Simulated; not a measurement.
PBE against CCSD(T) for [iodine monochloride]+. Each level is taken at its own relaxed geometries (where no basis is named, def2-TZVP with def2 ECPs; correlated levels with the program's default frozen cores; DFT functionals carry a dispersion term only where D3 is named).

The structure compared is the lowest at CCSD(T) among those that both levels reach and that pass the checks made (modes over 15 cm⁻¹, clear bonding, no singlet with degenerate open orbitals and, where defined, T1 under 0.022 for singlets or 0.03 for open shells and <S²> within 0.1 of the pure value). Its geometry at PBE:

```xyz
2

Cl     1.1283    -0.0082     0.0022
I     -1.1283     0.0082    -0.0022
```
Charge +1, spin multiplicity 2.

```
quantity                              PBE  r2SCAN  B3LYP (VWN5)   PBE0  CCSD(T)
----------------------------------  -----  ------  ------------  -----  -------
mean I–Cl bond of the doublet (Å)   2.257   2.239         2.255  2.225        …
highest mode of the doublet (cm⁻¹)    425     441           431    458        …
```

Problem. Estimate the withheld CCSD(T) values from the levels shown.

Solution. 
- mean I–Cl bond of the doublet (Å), CCSD(T): 2.243
- highest mode of the doublet (cm⁻¹), CCSD(T): 438

PBE − CCSD(T): mean I–Cl bond of the doublet (Å) +0.014; highest mode of the doublet (cm⁻¹) -13.

Open shells are unrestricted. CCSD(T) started from a stationary point reached with PBE0/def2-TZVP with def2 ECPs. Multiplicity 4 is left out (a loose contact at CCSD(T)). The multiplicity alone is fixed; the levels may sit in different spatial states. 

CCSD(T) is a level with limits of its own, so these are differences from it and not errors. Differences are taken before rounding.
Like structures have the same bonds, angles within 12° and torsions within 30°; open shells and d-metal species must also agree within 0.045 Å and 12 % in the top mode, and such a diatomic may not be both longer by over 0.015 Å and stiffer by over 3 % at one level, to screen out the grossest mismatches of electronic state.
Spin–orbit coupling is left out, which matters for heavy atoms.
CCSD(T): Frozen orbitals beyond the core potentials: 9.
Bonds are judged by distance (1.2 times the sum of covalent radii, 1.32 for bridging hydrogen, 1.5 where pieces are held stiffly; atoms across a flat four-ring of two O, N, S or halogen bridges, and doubly bridged s-block atoms, are not joined).
